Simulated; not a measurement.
All-electron atom: At II in [Hg] 6p4.

Method: scalar-relativistic Kohn-Sham, BLYP, spin-unpolarised, spherical densities, finite nucleus; Fermi nuclear charge, rms radius 5.5391 fm; computed with a radial shooting solver on a logarithmic mesh with Libxc functionals.

Energy parts (eV):
total: -622070.62
kinetic: 710192.27
electron-nucleus: -1557516.10
Hartree: 236459.99
exchange-correlation: -11206.77

Orbitals (lengths in bohr, moments of r in powers of bohr):
orbital  occ.  eigenvalue (eV)       <r^4>      <r>   <1/r>
1s          2        -95874.63   2.954e-07  0.01529   107.2
2s          2        -17390.34  0.00004197  0.06431   25.21
2p          6        -14798.88  0.00003568  0.05882   21.86
3s          2        -4249.659    0.001496   0.1659   9.337
3p          6        -3514.072    0.001698   0.1685   8.373
3d         10        -2796.257    0.001304   0.1528   7.834
4s          2        -1007.308     0.03186   0.3633   4.040
4p          6        -766.2976     0.04311   0.3885   3.612
4d         10        -497.4372     0.05657   0.4064   3.255
4f         14        -203.2823     0.08090   0.4178   2.883
5s          2        -195.1586      0.6888   0.7885   1.742
5p          6        -125.5815       1.187   0.8948   1.499
5d         10         -48.3397       3.362    1.121   1.171
6s          2         -27.7070       25.59    1.920  0.6723
6p          4         -14.3213       77.12    2.485  0.5111

The highest occupied level is 6p at -14.321 eV. Summed over all electrons, <r^2> = 64.25 bohr^2, which gives a Langevin (diamagnetic) susceptibility term of -50.9 x 10^-6 cm^3/mol.

The calculation behind this took 0.17 s of wall time on one thread (processor not recorded).
